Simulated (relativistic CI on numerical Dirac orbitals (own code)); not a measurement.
## Energy levels of Bh XXX

Computed by Dirac-Coulomb-Breit CI, separate exchange-only KLI orbitals for each configuration, model QED (radiative potential, 1s self-energy scaled to tabulated hydrogen-like ionisation energies), unscaled Slater integrals (own radial code, finite nucleus).

Configurations in the expansion (outside the closed core [Kr] 4d10 4f14): 5s2 5p6 5d10, 5s2 5p6 5d9 5f, 5s2 5p6 5d9 6s, 5s2 5p6 5d9 5g, 5s2 5p5 5d10 5f, 5s2 5p6 5d9 6p, 5s2 5p5 5d10 5g, 5s 5p6 5d10 5f, 5s2 5p6 5d9 6d, 5s2 5p5 5d10 6s. Double excitations out of closed p, d and f shells are left out; levels of such configurations are missing from the list, as are those of other unlisted configurations, and high levels can miss mixing partners.

```tsv
No.	Configuration	Term	J	E (eV)	%	Lifetime (s)
1	5s2 5p6 5d10	1S	0	0.000	100	
2	5s2 5p6 5d9 5f	3P°	0	173.649	100	
3	5s2 5p6 5d9 5f	3P°	1	175.958	77	1.05e-08
4	5s2 5p6 5d9 5f	3H°	5	179.019	57	
5	5s2 5p6 5d9 5f	3D°	2	179.411	53	1.88e-04
6	5s2 5p6 5d9 5f	3F°	3	181.506	58	6.23e-03
7	5s2 5p6 5d9 5f	3G°	4	182.003	49	1.32e-02
8	5s2 5p6 5d9 5f	3H°	6	183.789	100	1.39e-03
9	5s2 5p6 5d9 5f	1D°	2	184.806	52	1.22e-05
10	5s2 5p6 5d9 5f	3F°	4	187.583	65	6.46e-04
11	5s2 5p6 5d9 5f	3G°	5	188.990	81	4.14e-04
12	5s2 5p6 5d9 5f	3D°	3	189.914	44	1.68e-04
13	5s2 5p6 5d9 5f	3D°	1	194.681	73	3.14e-12
14	5s2 5p6 5d9 6s	3D	3	195.232	100	4.02e-06
15	5s2 5p6 5d9 6s	1D	2	196.585	56	2.98e-08
16	5s2 5p6 5d9 5f	3H°	4	205.396	81	6.51e-06
17	5s2 5p6 5d9 5f	1D°	2	206.863	45	4.82e-06
18	5s2 5p6 5d9 5f	3G°	3	210.881	71	4.46e-06
19	5s2 5p6 5d9 5f	3D°	2	210.882	46	3.18e-06
20	5s2 5p6 5d9 5f	1H°	5	213.087	43	5.52e-06
21	5s2 5p6 5d9 5f	3F°	3	215.311	35	1.23e-06
22	5s2 5p6 5d9 5f	3G°	4	215.792	47	5.12e-06
23	5s2 5p6 5d9 6s	3D	1	222.521	100	3.16e-07
24	5s2 5p6 5d9 6s	3D	2	223.409	56	2.24e-08
25	5s2 5p6 5d9 6p	3P°	2	240.398	51	4.55e-11
26	5s2 5p6 5d9 5f	1P°	1	240.761	92	1.13e-13
27	5s2 5p6 5d9 6p	3F°	3	241.346	45	4.15e-11
28	5s2 5p6 5d9 6p	3F°	2	267.998	76	4.20e-11
29	5s2 5p6 5d9 6p	3D°	1	270.705	48	3.80e-13
30	5s2 5p6 5d9 6p	3F°	4	305.132	100	3.03e-12
```

Energies count from the lowest computed level; ° marks odd parity; lifetimes are radiative, by E1, M1, E2, M2, E3 decay to levels of this space only; some are left blank where a channel outside the calculation adds to the decay or the decay crosses a small, uncertain gap.

The mean weight of the leading LS term, summed over parents, in these 30 levels is 67 %, and that of the leading jj configuration (from the same eigenvectors) 95 %, so jj coupling describes them better and the LS labels are nominal.

At this charge energies of transitions that change n are usually good to better than 1 %, and those within a shell (Δn = 0) to a few per cent.

LS names give the leading component of a level, which can be under half, so a name can repeat, a term be missing and a line seem to break the LS rules.

Cost: the run behind this took 1.5 s on one thread of Arm Neoverse N1. The host was shared, so the time is rough.
